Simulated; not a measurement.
Consider the cleavage of the Si–B bond: `CB[SiH](O)[SiH3]` + CH₃OH → `CO[SiH](O)[SiH3]` + `BC`.

Gas-phase electronic energies from the program, PBE0-D4/def2-TZVP geometries. CBS: MP2 limit from def2 TZ/QZ plus the TZ coupled-cluster correction, frozen cores. This one scheme is used for every species. DFT in def2-TZVPP. One conformer a species, not always the lowest.

```
           species  r2SCAN-D4 energy (Eh)
`CB[SiH](O)[SiH3]`             -722.53918
             CH₃OH             -115.70611
`CO[SiH](O)[SiH3]`             -772.37902
              `BC`              -65.91263
```

(1) Work out ΔE.

Largest T1 diagnostic among the species: 0.013.

## Answers

(1) ΔE = (-772.37902) + (-65.91263) − (-722.53918) − (-115.70611) = -0.04636 Eh = -121.7 kJ/mol. CCSD(T)/CBS gives -127.8 kJ/mol.

In def2-TZVPP, CCSD(T) changes the Hartree–Fock value by +23.3 kJ/mol (the triples alone add +2.7 kJ/mol) and MP2 changes it by +15.9 kJ/mol. From PBE to PBE0 (25 % exact exchange), in def2-TZVPP and without D4, ΔE moves by −7.6 kJ/mol.

Wall times of runs on species here (6 to 14 atoms): PBE0-D4/def2-TZVPP single point (4 runs), 1.2 to 4.8 s each; CCSD(T)/def2-TZVPP single point (4 runs), 6.5 s to 13 min each. They ran on 2 to 4 threads of Arm Neoverse V2 (where recorded). Some hosts were shared, so the times are rough. The program was a development build.
